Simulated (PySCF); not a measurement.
How the electrostatic solvation energy scales with the dielectric constant

System: C2H8BN, the isomer CH3-BH-NH-CH3 (SMILES CBNC), singlet, geometry from GFN2-xTB. Level: B3LYP/6-31G in PySCF. Sums are taken with unrounded values, so a last digit can differ.

IEF-PCM at a fixed geometry gives E(solvent) - E(gas) = -2.34 kcal/mol in methanol (ε = 32.613). Other solvents: 2-propanol (ε = 19.264), tetrahydrofuran (ε = 7.4257), chloroform (ε = 4.7113), toluene (ε = 2.3741).

Q: Estimate the other solvents by scaling with f(ε) = (ε - 1)/(2ε + 1) (Onsager, for a dipole).

A: f = 0.4774 for methanol; each estimate is -2.34 × f(ε)/0.4774.
| solvent | f(ε) | estimate (kcal/mol) | IEF-PCM run (kcal/mol) |
|---|---|---|---|
| 2-propanol | 0.4621 | -2.26 | -2.25 |
| tetrahydrofuran | 0.4054 | -1.98 | -1.95 |
| chloroform | 0.3561 | -1.74 | -1.69 |
| toluene | 0.2390 | -1.17 | -1.11 |
The scaling leaves out higher multipoles, the cavity's shape and the solute's polarisation. Cavity and dispersion terms are in neither column.
